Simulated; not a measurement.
Reactions of CH3AlBrCl (`[CH3][Al]([Cl])[Br]`).

Calculated with an electronic-structure code (gas phase, PBE0-D4/def2-TZVP geometries, no zero-point term in ΔE). CBS: MP2 limit from def2 TZ/QZ plus the TZ coupled-cluster correction, frozen cores. This one scheme is used for every species. Double bonds are as drawn, so ΔE can hold a change between cis and trans. Functionals use def2-TZVPP. For Br, Se outer-core shells are correlated without core-valence functions, which leaves a few kJ/mol of doubt a bond. Scalar relativity is left out up to krypton. Each species was taken in one conformer, which may not be the lowest. Close contacts that the SMILES don't draw, and that count in the energies: Se···Al 2.75 Å in `[AlH2][BH]C[SeH]`.

| reaction | B2PLYP (eV) |
| --- | --- |
| `[CH3][Al]([Cl])[Br]` + `[AlH2][BH]C[SeH]` → `[AlH2][BH][Al]([Cl])[Br]` + `CC[SeH]` | 0.71 |
| `[CH3][Al]([Cl])[Br]` + `[BH2][AlH2]` → `[AlH2][BH][Al]([Cl])[Br]` + CH₄ | -0.01 |
| `[CH3][Al]([Cl])[Br]` + `[SiH3]C[SiH2]Cl` → `[CH3][AlH][Br]` + `Cl[SiH2]C[SiH2]Cl` | 0.72 |
| `[CH3][Al]([Cl])[Br]` + `CBS` → `[CH3][Al]([Cl])[BH]S` + `CBr` | 2.59 |
| `[CH3][Al]([Cl])[Br]` + `N/C=C/CS` → `[CH3][Al]([SH])[Cl]` + `N/C=C/CBr` | 0.39 |
| `[CH3][Al]([Cl])[Br]` + `[SH][Al]([Cl])[Br]` → `[Cl][Al]([Br])[Br]` + `[CH3][Al]([SH])[Cl]` | 0.06 |
| `[CH3][Al]([Cl])[Br]` + `CBN` → `[CH3][AlH][Cl]` + `CB(N)Br` | 0.86 |
| `[CH3][Al]([Cl])[Br]` + NH₃ → `[NH2][Al]([Cl])[Br]` + CH₄ | -0.98 |
| `[CH3][Al]([Cl])[Br]` + `CNBCl` → `C[NH][Al]([CH3])[Cl]` + `ClBBr` | 1.45 |
| `[CH3][Al]([Cl])[Br]` + `B/C(C)=C/F` → `[F][Al]([Cl])[Br]` + `B/C(C)=C/C` | -1.92 |

Problem. Give the CCSD(T)/CBS values in the same order. (An estimate is asked.)

Solution. The program gave: 0.75, -0.03, 0.72, 2.58, 0.44, 0.06, 0.85, -0.94, 1.44, -1.99 eV.

Largest T1 diagnostic: 0.013, for `[CH3][Al]([Cl])[BH]S`.

Wall-clock times of runs on species here (4 to 14 atoms): PBE0-D4/def2-TZVPP single point (28 runs), 0.25 to 13 s each on 2 to 4 threads; PBE0-D4/def2-TZVP vibrational analysis (25 runs), 1.7 s to 5 min each on 2 to 4 threads, plus one NVIDIA H100 GPU for one of the runs. They ran on various AMD EPYC, Arm Neoverse and Intel Xeon processors (where recorded). Some hosts and some GPUs were shared, and the program was a development build.
